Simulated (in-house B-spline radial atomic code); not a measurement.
Whole-atom quantities along the 70-electron series, configuration [Xe] 4f14 5d2. Breit and QED terms are first order and not part of the total energy; the density at the nucleus is averaged over the nuclear charge. Computed with a radial B-spline atomic code at the basis-set limit: Dirac-Hartree-Fock, average of the configuration, finite nuclei.

```tsv
ion	Z	E/Z² (Eh)	Σ<r²> (bohr²)	n(0)/Z³ (bohr⁻³)	Lamb diamagnetic shielding (ppm)	repulsion over attraction	Breit energy (eV)	self-energy (eV)	vacuum polarisation (eV)	Dirac less non-relativistic energy (Eh)
Ra18+	88	-3.2178	12.511	5.7757	12658.6	0.12761	846.2	762.83	-169.06	-1933.06
Ac19+	89	-3.2368	11.936	6.0859	12894.7	0.1262	881.26	800	-180.16	-2039.3
Th20+	90	-3.2557	11.403	6.3186	13133.6	0.12481	917.38	838.81	-191.74	-2149.9
Pa21+	91	-3.2747	10.906	6.6883	13377.3	0.1234	954.75	879.41	-204.39	-2266.37
U22+	92	-3.2937	10.442	6.92	13623.4	0.12202	993.2	921.81	-217.41	-2387.18
Np23+	93	-3.3128	10.009	7.3563	13875.4	0.12061	1033.02	966.25	-231.83	-2514.78
Pu24+	94	-3.3319	9.6022	7.6197	14129.8	0.11923	1073.95	1012.7	-246.59	-2646.88
Am25+	95	-3.3511	9.2205	8.0095	14389.7	0.11785	1116.27	1061.33	-262.66	-2785.73
Cm26+	96	-3.3705	8.8615	8.5145	14655.4	0.11646	1160.02	1112.21	-280.1	-2931.55
Bk27+	97	-3.3899	8.5234	8.973	14925.3	0.11508	1205.1	1165.36	-298.45	-3083.46
Cf28+	98	-3.4093	8.2044	9.4325	15200.1	0.1137	1251.59	1220.9	-317.94	-3242.05
```

With what power of Z does the column «Breit energy (eV)» change over this range?

A fit of the logarithm of its size against log Z from Z = 88 to 98 has slope 3.64.

Time and hardware: 22 timed runs behind this needed 0.07 to 2.4 s of wall time each (median 0.54 s), on one thread (processor not recorded).
